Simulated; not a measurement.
The numbers below are computed, except where a source is named.
All-electron atom: the carbon ion C+ in [He] 2s2 3s1 (not the ground configuration).

Level of theory: scalar-relativistic Kohn-Sham, PBE, spin-polarised, spherical densities, finite nucleus; open shells are filled with parallel spins first; Fermi nuclear charge, rms radius 2.4702 fm (a radial shooting solver on a logarithmic mesh with Libxc functionals).

Energy parts (eV):
total: -1002.916
kinetic: 1001.276
electron-nucleus: -2243.472
Hartree: 362.015
exchange-correlation: -122.735

Orbitals (lengths in bohr, moments of r in powers of bohr; <r^-3> diverges for s and p1/2; r(max) is where P^2 peaks; r(90%) holds 90 % of the orbital's charge):
orbital  occ.  eigenvalue (eV)  r(max)     <r>  <r^-3>  r(90%)
1s up       1        -300.4821  0.1739  0.2702       -   0.485
1s down     1        -300.3764  0.1740  0.2702       -   0.485
2s up       1         -33.1007   1.127   1.374       -    2.14
2s down     1         -32.8681   1.130   1.375       -    2.14
2p up       0         -24.4760   1.029   1.346   2.795    2.21
2p down     0         -24.2519   1.031   1.344   2.798    2.21
3s up       1          -8.1742   3.734   4.112       -    5.97

The highest occupied level is 3s up at -8.174 eV. The configuration is held as typed, so some empty levels lie below it. The electron density at the nucleus is 133.2 e/bohr^3 (large components only).

Time and hardware: the run behind this needed 0.14 s of wall time on one thread (processor not recorded).
